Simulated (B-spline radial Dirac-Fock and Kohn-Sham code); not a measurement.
Calculated with a B-spline atomic structure program, using Dirac-Fock (average of configuration) total-energy differences with a finite nucleus, the Breit interaction including its frequency dependence, and self-energy and vacuum-polarisation corrections. No correlation.

**Question.** Identify the element and charge state from the binding energies below (tabulated ground configuration; the least bound level is included).

```csv
level,binding energy (eV)
1s,99390.0
2p1/2,18318.8
3d3/2,3984.3
3d5/2,3855.4
4s,2005.8
4d3/2,1460.1
4f,1128.4
```

**Answer.** Rn³⁰⁺: Z = 86 with 56 electrons, [Kr] 4d10 4f10. The hydrogen-like estimate √(E/Ry) = 85.5 for the K level lies 0.5 below Z (screening lowers it, relativity raises it); the outermost level, at 1128.4 eV, fixes the charge.

**Question.** Identify the element and charge state from the binding energies below (tabulated ground configuration; the least bound level is included).

```tsv
level	binding energy (eV)
L1	20860.5
M1	5567.4
M3	4429.2
M4	3869.7
N5	1046.4
N7	701.5
O4,5	418.9
```

**Answer.** Th¹⁸⁺: Z = 90 with 72 electrons, [Xe] 4f14 5d4.

**Question.** An atom or ion in its tabulated ground configuration has these computed binding energies (the last is its least bound level). Which is it?

```
level  binding energy (eV)
   1s               4590.3
   2s                597.7
2p1/2                502.5
   3s                137.8
   3p                112.1
```

**Answer.** Sc⁵⁺: Z = 21 with 16 electrons, [Ne] 3s2 3p4. The hydrogen-like estimate √(E/Ry) = 18.4 for the K level lies 2.6 below Z; the outermost level, at 112.1 eV, fixes the charge.

**Question.** Identify the element and charge state from the binding energies below (tabulated ground configuration; the least bound level is included).

| level | binding energy (eV) |
| --- | --- |
| K | 23378.3 |
| L3 | 3165.4 |
| M1 | 787.0 |
| M2 | 680.7 |
| M4 | 468.1 |
| N1 | 228.8 |
| N4,5 | 133.8 |

**Answer.** Rh⁸⁺: Z = 45 with 37 electrons, [Kr] 4d1. The hydrogen-like estimate √(E/Ry) = 41.5 for the K level lies 3.5 below Z (screening lowers it, relativity raises it); the outermost level, at 133.8 eV, fixes the charge.
